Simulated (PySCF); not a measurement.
Isomers of C6H9FO2, from PySCF 2.14.0, PBE0-D3(BJ)/def2-SVP geometry optimisation, gas phase. One conformer each, no zero-point energy, no frequencies.

Question: Which is lowest in electronic energy at this level?
A. `C[C@@H]1O[C@H](F)C12COC2`: A = 2304, B = 1505, C = 1222 MHz, dipole 1.73 D
B. `[CH2:1]=[CH:2][C@@:3]1([F:4])[CH2:5][O:6][CH2:7][CH2:8][O:9]1` with C1–C2–C3–F4 134°, C2–C3–C5–O6 175°, C3–C5–O6–C7 -56°, C5–O6–C7–C8 59°, O6–C7–C8–O9 -57°: A = 2843, B = 1346, C = 1254 MHz, dipole 1.83 D
C. `[CH3:1][O:2][C@@H:3]1[CH:4]=[CH:5][O:6][CH2:7][C@@H:8]1[F:9]` with C1–O2–C3–C4 -150°, O2–C3–C4–C5 -102°, C4–C5–O6–C7 12°, C5–O6–C7–C8 -44°, O6–C7–C8–F9 -175°: A = 2641, B = 1448, C = 1071 MHz, dipole 1.16 D
D. `[CH3:1][C@@H:2]1[O:3][CH2:4][CH2:5][C:6](=[O:7])[C@@H:8]1[F:9]` with C1–C2–O3–C4 177°, C2–O3–C4–C5 62°, O3–C4–C5–C6 -56°, C4–C5–C6–O7 -119°: A = 2339, B = 1557, C = 1208 MHz, dipole 1.75 D
E. `[CH2:1]=[C:2]([O:3][C@H:4]([CH3:5])[F:6])[C:7]([CH3:8])=[O:9]` with C1–C2–O3–C4 -15°, C2–O3–C4–C5 -169°, C1–C2–C7–C8 -179°: A = 3104, B = 995.4, C = 794.4 MHz, dipole 3.35 D
F. `[CH3:1][O:2][C@@:3]1([F:4])[CH:5]=[CH:6][O:7][CH2:8][CH2:9]1` with C1–O2–C3–F4 62°, O2–C3–C5–C6 141°, C5–C6–O7–C8 11°, C6–O7–C8–C9 -43°, O7–C8–C9–C3 60°: A = 3245, B = 1245, C = 1141 MHz, dipole 1.84 D

Answer: D. That is `C[C@@H]1OCCC(=O)[C@@H]1F`, 7.0 kcal/mol below the next.

```
                  SMILES                                                   mapped SMILES      E (Eh)  relative (kcal/mol)  relative (kJ/mol)  dipole (D)
C[C@@H]1OCCC(=O)[C@@H]1F  [CH3:1][C@@H:2]1[O:3][CH2:4][CH2:5][C:6](=[O:7])[C@@H:8]1[F:9]  -483.45765                  0.0                0.0        1.75
   C=C(O[C@H](C)F)C(C)=O   [CH2:1]=[C:2]([O:3][C@H:4]([CH3:5])[F:6])[C:7]([CH3:8])=[O:9]  -483.44645                  7.0               29.4        3.35
      CO[C@@]1(F)C=COCC1    [CH3:1][O:2][C@@:3]1([F:4])[CH:5]=[CH:6][O:7][CH2:8][CH2:9]1  -483.43999                 11.1               46.4        1.84
      C=C[C@@]1(F)COCCO1   [CH2:1]=[CH:2][C@@:3]1([F:4])[CH2:5][O:6][CH2:7][CH2:8][O:9]1  -483.42658                 19.5               81.6        1.83
  CO[C@@H]1C=COC[C@@H]1F    [CH3:1][O:2][C@@H:3]1[CH:4]=[CH:5][O:6][CH2:7][C@@H:8]1[F:9]  -483.42175                 22.5               94.2        1.16
C[C@@H]1O[C@H](F)C12COC2  [CH3:1][C@@H:2]1[O:3][C@H:4]([F:5])[C:6]12[CH2:7][O:8][CH2:9]2  -483.40572                 32.6              136.3        1.73
```

As drawn, the lowest has a C=O bond, which the highest lacks; the highest has a four-membered ring and a quaternary carbon, which the lowest lacks.

Timing: 6 timed runs behind this (PBE0-D3(BJ)/def2-SVP geometry optimisation; inputs of 18 atoms) took 71 s to 7.8 min of wall time each (median 4.3 min), on one thread of various Arm Neoverse and Intel Xeon processors. The hosts were shared, so the times are rough.
